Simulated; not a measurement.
The gradient vanishes at this geometry of C2H5Cl2Si (point group Cs).

```xyz
10

C     -0.8178    -1.5115    -0.3339
Si     0.4528    -0.3181     0.2201
C      0.0203     1.4650    -0.0346
Cl     2.1937    -0.7152    -0.8026
Cl     0.7877    -0.6254     2.2267
H     -0.8408    -1.9009    -1.3465
H     -1.5929    -1.8795     0.3304
H      0.8309     2.1047     0.3207
H     -0.8898     1.7152     0.5154
H     -0.1442     1.6658    -1.0957
```
Charge 0, spin multiplicity 2.

Problem. Minimum or saddle, according to PBE0/def2-TZVP, unrestricted?

Solution. First-order saddle, 50i cm⁻¹. Vibrational wavenumbers (cm⁻¹): 50i, 157, 172, 173, 222, 227 (the lowest ones). The lowest imaginary mode moves mainly H7, H6. Stepping along it and relaxing lowers the energy by 0.008 eV: the bonds are kept (that point against this one: another conformation, C–Si–C–H torsions 7/60/174/180° against 60/89/91/180°), and the point group is then C1 (minimum). At the final point <S²> = 0.75.
